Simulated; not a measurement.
Ligand exchange: MgH(NH2) + Si(CH3)3(NH2) → Mg(NH2)2 + SiH(CH3)3

Species: MgH(NH2), singlet; Si(CH3)3(NH2), singlet; Mg(NH2)2, singlet; SiH(CH3)3 (trimethylsilane), singlet. The partners trade H for NH2: Mg–H and Si–NH2 bonds give way to Mg–NH2 and Si–H.

Shapes, held fixed at every level: PBE0-D4/def2-TZVP. Flexible molecules stand in one conformer, not always the lowest. Programs: an electronic-structure code. The zero-point and thermal change to 298 K, harmonic and unscaled (PBE0-D4/def2-TZVP), is +4.4 kJ/mol.

**Question.** Estimate ΔH(298 K) of this reaction.

**Answer.** The highest level, CCSD(T)/def2-TZVPP, gives ΔH(298 K) = +2.1 kJ/mol; the levels span -8.5 to +8.6. That is about zero within the method's error. They disagree on the sign: 6 of 8 are positive. The column of differences is taken from that level and isn't an error. No measured value is set beside it here. Outer-core shells of Mg are correlated, in sets that cover them unevenly. Core time is wall time times threads, on shared x86 and Arm servers, and rough.

| level | kind | ΔH(298 K) (kJ/mol) | less CCSD(T)/def2-TZVPP | core time (sum over the molecules) |
| --- | --- | --- | --- | --- |
| PBE-D4/def2-TZVPP | GGA | +3.5 | +1.4 | 36 s |
| r2SCAN-D4/def2-TZVPP | meta-GGA | +2.8 | +0.7 | 68 s |
| BHLYP-D4/def2-TZVPP | global hybrid | +8.6 | +6.5 | 44 s |
| wB97X-V/def2-TZVPP | range-separated hybrid | +6.1 | +4.0 | 1.9 min |
| MP2/def2-TZVPP | perturbation theory | -1.7 | -3.8 | – |
| CCSD(T)/def2-SVP | coupled cluster or CI | -8.5 | -10.6 | 80 s |
| CCSD/def2-TZVPP | coupled cluster or CI | +1.8 | -0.3 | – |
| CCSD(T)/def2-TZVPP | coupled cluster or CI | +2.1 | 0.0 | 47 min |

Cost: 28 timed runs behind this (inputs of 5 to 16 atoms) needed 0.4 s to 4.1 min of wall time each (median 4.4 s), on 2 to 8 threads of Arm Neoverse V2 (where recorded). For example: PBE-D4/def2-TZVPP single point (4 runs), 0.86 to 4.1 s each; r2SCAN-D4/def2-TZVPP single point (4 runs), 1.7 to 8 s each; wB97X-V/def2-TZVPP single point (4 runs), 2.6 to 13 s each; CCSD(T)/def2-TZVPP single point (4 runs), 4.1 s to 3.9 min each. This isn't a like-for-like benchmark. Some hosts were shared with other jobs. The program was a development build.
